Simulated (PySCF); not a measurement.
fac-Mo(ttcn)(CO)3: computed shieldings and shifts

fac-Mo(ttcn)(CO)3, C9H12MoO3S3, point group C3.

Geometry:
```json
{"atom": "Mo1", "x (Å)": "-0.999", "y (Å)": "-1.007", "z (Å)": "-0.992"}
{"atom": "S2", "x (Å)": "-0.874", "y (Å)": "1.485", "z (Å)": "-0.870"}
{"atom": "C3", "x (Å)": "0.848", "y (Å)": "1.816", "z (Å)": "-1.392"}
{"atom": "C4", "x (Å)": "1.900", "y (Å)": "0.931", "z (Å)": "-0.758"}
{"atom": "S5", "x (Å)": "1.490", "y (Å)": "-0.864", "z (Å)": "-0.858"}
{"atom": "C6", "x (Å)": "1.822", "y (Å)": "-1.374", "z (Å)": "0.867"}
{"atom": "C7", "x (Å)": "0.926", "y (Å)": "-0.748", "z (Å)": "1.915"}
{"atom": "S8", "x (Å)": "-0.867", "y (Å)": "-0.862", "z (Å)": "1.497"}
{"atom": "C9", "x (Å)": "-1.392", "y (Å)": "0.860", "z (Å)": "1.817"}
{"atom": "C10", "x (Å)": "-0.766", "y (Å)": "1.908", "z (Å)": "0.922"}
{"atom": "H11", "x (Å)": "0.809", "y (Å)": "1.666", "z (Å)": "-2.481"}
{"atom": "H12", "x (Å)": "1.077", "y (Å)": "2.878", "z (Å)": "-1.208"}
{"atom": "H13", "x (Å)": "2.053", "y (Å)": "1.191", "z (Å)": "0.300"}
{"atom": "H14", "x (Å)": "2.863", "y (Å)": "1.078", "z (Å)": "-1.269"}
{"atom": "H15", "x (Å)": "1.688", "y (Å)": "-2.466", "z (Å)": "0.833"}
{"atom": "H16", "x (Å)": "2.880", "y (Å)": "-1.176", "z (Å)": "1.098"}
{"atom": "H17", "x (Å)": "1.176", "y (Å)": "0.311", "z (Å)": "2.072"}
{"atom": "H18", "x (Å)": "1.071", "y (Å)": "-1.262", "z (Å)": "2.878"}
{"atom": "H19", "x (Å)": "-2.483", "y (Å)": "0.817", "z (Å)": "1.673"}
{"atom": "H20", "x (Å)": "-1.206", "y (Å)": "1.098", "z (Å)": "2.877"}
{"atom": "H21", "x (Å)": "0.293", "y (Å)": "2.065", "z (Å)": "1.175"}
{"atom": "H22", "x (Å)": "-1.280", "y (Å)": "2.871", "z (Å)": "1.064"}
{"atom": "C23", "x (Å)": "-1.035", "y (Å)": "-1.016", "z (Å)": "-2.954"}
{"atom": "O24", "x (Å)": "-1.053", "y (Å)": "-1.021", "z (Å)": "-4.111"}
{"atom": "C25", "x (Å)": "-2.960", "y (Å)": "-1.046", "z (Å)": "-0.994"}
{"atom": "O26", "x (Å)": "-4.118", "y (Å)": "-1.062", "z (Å)": "-0.994"}
{"atom": "C27", "x (Å)": "-0.998", "y (Å)": "-2.969", "z (Å)": "-1.020"}
{"atom": "O28", "x (Å)": "-0.996", "y (Å)": "-4.126", "z (Å)": "-1.032"}
```

GIAO calculations in PySCF 2.14.0 with density-fitted response routines on the PBE0-D3(BJ)/def2-SVP structure: isolated species, scalar relativity only through the core potential, equivalent atoms averaged; basis pcSseg-1 (def2-TZVP on Mo).

(1) Give the isotropic shieldings (ppm) with KT2, PBE0.

(2) And the chemical shifts, against references computed in the same way?

(3) Which part of the shielding of S2/S5/S8 depends on the functional?

Answers

(1) 
```tsv
atoms	environment	KT2	PBE0
S2/S5/S8	sulfur bonded to 2 C, Mo	401	412
O24/O26/O28	oxygen bonded to C	-72.3	-88.7
C23/C25/C27	carbon bonded to Mo, O	-23.5	-46.8
C3/C4/C6/C7/C9/C10	carbon bonded to C, S, 2 H	149.8	151.6
H11/H12/H13/H14/H15/H16/H17/H18/H19/H20/H21/H22	hydrogen on a carbon bonded to C, S	29.31	29.45
HOMO–LUMO gap (eV)	–	3.16	4.87
```

(2) 
```tsv
atoms	nucleus, reference	KT2	PBE0
S2/S5/S8	$^{33}$S, CS2	117	84
O24/O26/O28	$^{17}$O, H2O	403.0	423.2
C23/C25/C27	$^{13}$C, TMS	206.7	231.2
C3/C4/C6/C7/C9/C10	$^{13}$C, TMS	33.4	32.8
H11/H12/H13/H14/H15/H16/H17/H18/H19/H20/H21/H22	$^{1}$H, TMS	1.87	1.82
```

(3) Diamagnetic: KT2 1058, PBE0 1055 ppm; paramagnetic: KT2 -657, PBE0 -644 ppm. The diamagnetic part, set mainly by inner electrons, hardly moves; the paramagnetic part goes with low-lying magnetically allowed excitations and carries the spread.

Mo is described by an effective core potential, so it has no shielding of its own here; spin–orbit effects on the atoms bonded to it, which can be large, are absent, and the values of these neighbours are rough. The averaged C atoms aren't alike in the static structure (σ from 141 to 158 ppm); the average presumes fast exchange among these sites. Unscaled 17O shifts of doubly bonded oxygen tend to come out too high, by tens of ppm or more. Experimental scales use liquid or dissolved standards, which lie at an offset from isolated H2O (liquid H2O: subtract about 36 ppm).

Wall times with 28 atoms in the input: KT2/pcSseg-1 Mo:def2-TZVP NMR shielding, 85 s; PBE0/pcSseg-1 Mo:def2-TZVP NMR shielding, 92 s. They ran on 2 threads of AMD EPYC 9R45. The times give a sense of scale, and aren't a controlled comparison. The hosts were shared, so the times are rough.
